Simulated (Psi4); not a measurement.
InO (SMILES [O]=[In]), doublet, geometry from GFN2-xTB (such geometries of metal compounds can be far from the true shape) (all electrons, no relativity). Base run: PBE/3-21G (Psi4).

Geometry (Å):
```xyz
2

In     0.0000     0.0000    -0.2593
O      0.0000     0.0000     1.5879
```
Charge 0, spin multiplicity 2.
Orbitals are unrestricted.
All else is at Psi4's defaults, with exact integrals.
Base energy -5791.72682 Eh.

Variants of this job, named by their change:

| change | ΔE vs base (eV) | <S^2> | SCF cycles | dipole (D) |
|---|---|---|---|---|
| base | 0.00 | 0.754 | 13 | 2.51 |
| charge = -1; multiplicity = 1 | -1.64 | 0.000 | 10 | - |
| charge = 1; multiplicity = 3 | 9.18 | 2.004 | 9 | - |
| charge = 2; multiplicity = 2 | 26.01 | 0.787 | 11 | - |
| charge = 0; multiplicity = 4 | 3.59 | 3.752 | 9 | 1.01 |
| charge = 1; multiplicity = 1 | 9.29 | 0.000 | 11 | - |
| charge = 0; multiplicity = 6 | 9.26 | 8.751 | 8 | 2.72 |

Open shells are given as the SCF converged; they aren't shown to be the lowest states, and a large step between rows can be another state.

All states are at the same geometry, so the differences are vertical. Another spin state of an ion may lie lower. Anions depend strongly on diffuse functions, and one that lies above the neutral species isn't bound at this level. A row whose <S^2> is well above S(S+1) is a mixture of spin states.
